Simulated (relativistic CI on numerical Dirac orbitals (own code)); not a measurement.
## Energy levels of Mt⁸⁺

These numbers are calculated, not measured: Dirac-Coulomb-Breit CI, orbitals from a KLI potential per configuration, model QED, unscaled Slater integrals (own radial code, finite nucleus).

Configurations in the expansion (outside the closed core [Xe] 4f14 5d10 6s2): 5f¹⁴6p⁶6d, 5f¹⁴6p⁶7s, 5f¹⁴6p⁶6f, 5f¹⁴6p⁶7p, 5f¹⁴6p⁵6d², 5f¹⁴6p⁶6g, 5f¹⁴6p⁶7d, 5f¹⁴6p⁶8s, 5f¹³6p⁶6d², 5f¹⁴6p⁶8p, 5f¹⁴6p⁶5g, 5f¹⁴6p⁶7f. Double excitations out of closed p, d and f shells are left out; levels of such configurations are missing from the list, as are those of other unlisted configurations, and high levels can miss mixing partners.

The lowest level is 5f¹⁴6p⁶6d ²D3/2, with 100 % of that term; Hund's rules for 5f¹⁴6p⁶6d give ²D with J = 3/2, in agreement.

```tsv
No.	Configuration	Term	J	E (cm⁻¹)	%	Next component (%)	Lifetime (s)
1	5f¹⁴6p⁶6d	²D	3/2	0	100		
2	5f¹⁴6p⁶6d	²D	5/2	27187	100		4.64e-03
3	5f¹⁴6p⁶7s	²S	1/2	104527	100		1.77e-04
4	5f¹⁴6p⁶7p	²P°	1/2	197902	99	1 5f¹⁴6p⁵6d² ²P°	7.65e-11
5	5f¹⁴6p⁶7p	²P°	3/2	275003	100		3.46e-11
6	5f¹⁴6p⁵6d²	⁴D°	1/2	330453	90	9 ²P°	7.36e-09
7	5f¹⁴6p⁵6d²	⁴D°	3/2	331377	54	21 ⁴F°	1.59e-08
8	5f¹⁴6p⁵6d²	⁴F°	5/2	339360	34	18 ²D°	3.90e-10
9	5f¹⁴6p⁶6f	²F°	5/2	344526	68	11 5f¹⁴6p⁵6d² ²F°	8.01e-11
10	5f¹⁴6p⁵6d²	²F°	7/2	345058	24	24 ⁴G°	1.54e-10
11	5f¹⁴6p⁶6f	²F°	7/2	350574	60	14 5f¹⁴6p⁵6d² ⁴G°	6.16e-11
12	5f¹⁴6p⁵6d²	⁴D°	5/2	354924	34	31 ⁴P°	5.15e-10
13	5f¹⁴6p⁵6d²	⁴P°	3/2	360609	36	19 ²P°	1.70e-09
14	5f¹⁴6p⁵6d²	⁴G°	9/2	362531	69	16 ⁴F°	1.01e-02
15	5f¹⁴6p⁵6d²	⁴D°	7/2	363327	48	28 ⁴F°	2.38e-10
16	5f¹⁴6p⁵6d²	²D°	3/2	367846	44	30 ⁴D°	5.90e-10
17	5f¹⁴6p⁵6d²	²F°	5/2	368119	37	34 ⁴P°	3.31e-09
18	5f¹⁴6p⁵6d²	⁴G°	11/2	370590	61	38 ²H°	1.19e-01
19	5f¹⁴6p⁵6d²	²G°	7/2	375557	42	31 ²F°	2.47e-09
20	5f¹⁴6p⁵6d²	⁴P°	1/2	378980	30	30 ²P°	4.78e-08
21	5f¹⁴6p⁵6d²	²F°	7/2	384854	36	34 ⁴D°	1.83e-09
22	5f¹⁴6p⁵6d²	²D°	5/2	386589	44	35 ⁴D°	8.62e-10
23	5f¹⁴6p⁵6d²	²D°	3/2	389284	35	25 ⁴S°	2.31e-09
24	5f¹⁴6p⁵6d²	²G°	9/2	389613	48	41 ⁴F°	4.90e-03
25	5f¹⁴6p⁵6d²	²H°	11/2	393328	60	38 ⁴G°	3.39e-03
26	5f¹⁴6p⁵6d²	²D°	5/2	397918	52	17 ²F°	4.24e-09
27	5f¹⁴6p⁶7d	²D	3/2	401197	100		4.54e-11
28	5f¹⁴6p⁵6d²	²G°	9/2	405955	59	21 ²H°	1.68e-03
29	5f¹⁴6p⁵6d²	²F°	7/2	407432	54	30 ⁴D°	6.38e-11
30	5f¹⁴6p⁵6d²	²P°	1/2	409833	55	26 ²S°	3.05e-10
31	5f¹⁴6p⁵6d²	²D°	3/2	411326	42	18 ⁴F°	1.54e-11
32	5f¹⁴6p⁶7d	²D	5/2	411925	100		8.03e-11
33	5f¹³6p⁶6d²	⁴F°	7/2	419199	32	30 ²F°	3.43e-08
34	5f¹⁴6p⁵6d²	²F°	5/2	419952	37	22 5f¹³6p⁶6d² ²F°	1.44e-11
35	5f¹³6p⁶6d²	⁴D°	5/2	421002	27	18 5f¹⁴6p⁵6d² ²F°	3.15e-11
36	5f¹³6p⁶6d²	⁴P°	3/2	423431	33	27 ⁴D°	6.17e-10
37	5f¹³6p⁶6d²	²I°	11/2	423893	42	30 ⁴I°	2.49e-02
38	5f¹³6p⁶6d²	⁴H°	9/2	425377	28	24 ²G°	1.07e-02
39	5f¹⁴6p⁶8s	²S	1/2	426532	100		5.34e-11
40	5f¹⁴6p⁵6d²	²P°	1/2	431586	53	25 5f¹³6p⁶6d² ²P°	1.15e-11
41	5f¹⁴6p⁵6d²	²F°	7/2	435529	34	28 ²G°	1.74e-11
42	5f¹⁴6p⁵6d²	²P°	3/2	435831	59	21 ²D°	1.71e-09
43	5f¹³6p⁶6d²	⁴F°	9/2	444424	72	17 ⁴G°	2.96e-03
44	5f¹⁴6p⁵6d²	²D°	5/2	446078	40	26 5f¹³6p⁶6d² ²D°	1.31e-11
45	5f¹³6p⁶6d²	⁴F°	7/2	446520	31	20 ²F°	8.29e-10
```

Energies count from the lowest computed level; ° marks odd parity; lifetimes are radiative, by E1, M1, E2, M2, E3 decay to levels of this space only.

The mean weight of the leading LS term, summed over parents, in these 45 levels is 56 %, and that of the leading jj configuration (from the same eigenvectors) 83 %, so jj coupling describes them better and the LS labels are nominal.

At this charge configurations can still be misplaced by up to about 7 % of their energy. Levels and lines within the n = 5 or 6 shells can be off by up to 10 % or somewhat more, and those that change n by about 2 %, since core polarisation is missing. Levels that differ in their count of f electrons can be misplaced by several ten thousand cm⁻¹, since the correlation energy of f electrons is missing or only estimated; rates across such gaps can be off by orders of magnitude.

LS names give the leading component of a level, which can be under half, so a name can repeat, a term be missing and a line seem to break the LS rules.

Timing: the calculation behind this needed 2.3 s of wall time on one thread of Intel Xeon Platinum 8488C (Sapphire Rapids). The host was shared with other jobs, which can slow a run.
